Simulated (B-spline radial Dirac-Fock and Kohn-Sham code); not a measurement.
How the binding energies of Db⁶⁹⁺ add up

System: the Db⁶⁹⁺ ion, configuration [Ar] 3d10 4s2 4p6 (predicted ground configuration); nuclear rms radius 5.9599 fm (A = 268).

The run's input, task.json:

```json
{"items": [{
  "Z": 105,
  "q": 69,
  "cfg": [[1, 0, 2], [2, 0, 2], [2, 1, 6], [3, 0, 2], [3, 1, 6], [3, 2, 10], [4, 0, 2], [4, 1, 6]],
  "A": 268,
  "rrms": 5.9599,
  "do": ["binding"]
}]}
```

Command: `python xray_run.py task.json out`

Level of theory: Dirac-Fock (average of configuration) total-energy differences with a finite nucleus, the Breit interaction including its frequency dependence, and self-energy and vacuum-polarisation corrections; a radial B-spline solver. No correlation. Energies are counted from the vacuum level.

All terms are in eV, carry their sign (relaxation lowers the binding energy) and add up to the binding energy; ⟨r⟩ is the mean radius of the orbital in the initial state.

| subshell | −ε (Koopmans) | relaxation | Breit | QED | binding energy | ⟨r⟩ (bohr) |
| --- | --- | --- | --- | --- | --- | --- |
| 1s | 166529.0 | -73.76 | -776.60 | -414.43 | 165264.2 | 0.011 |
| 2s | 36605.1 | -27.79 | -106.11 | -75.48 | 36395.8 | 0.045 |
| 2p1/2 | 35608.5 | -34.27 | -173.49 | -11.87 | 35388.9 | 0.036 |
| 2p3/2 | 28014.6 | -25.64 | -81.91 | -11.08 | 27895.9 | 0.048 |
| 3s | 12818.5 | -6.32 | -24.44 | -18.04 | 12769.7 | 0.118 |
| 3p1/2 | 12372.6 | -7.52 | -39.20 | -3.44 | 12322.5 | 0.110 |
| 3p3/2 | 10484.3 | -5.30 | -18.02 | -3.40 | 10457.6 | 0.130 |
| 3d3/2 | 9822.5 | -7.37 | -16.79 | 0.99 | 9799.3 | 0.111 |
| 3d5/2 | 9472.8 | -6.53 | -11.49 | 0.20 | 9455.0 | 0.117 |
| 4s | 6136.0 | -0.83 | -8.34 | -6.05 | 6120.8 | 0.237 |
| 4p1/2 | 5918.9 | -1.01 | -12.92 | -1.11 | 5903.9 | 0.231 |
| 4p3/2 | 5272.2 | -0.71 | -5.91 | -1.19 | 5264.4 | 0.260 |

For the deepest level, K (1s), the Breit terms make up -0.470 % of the binding energy, QED -0.251 % and orbital relaxation -0.045 %.

Going to the tabulated ground configuration of the next ion removes an electron from N3 (4p3/2), computed at 5264.4 eV. NIST lists 5260 ± 50 eV as the ionisation energy of this species (theoretical), -4.40 eV from the computed value, within the stated uncertainty.
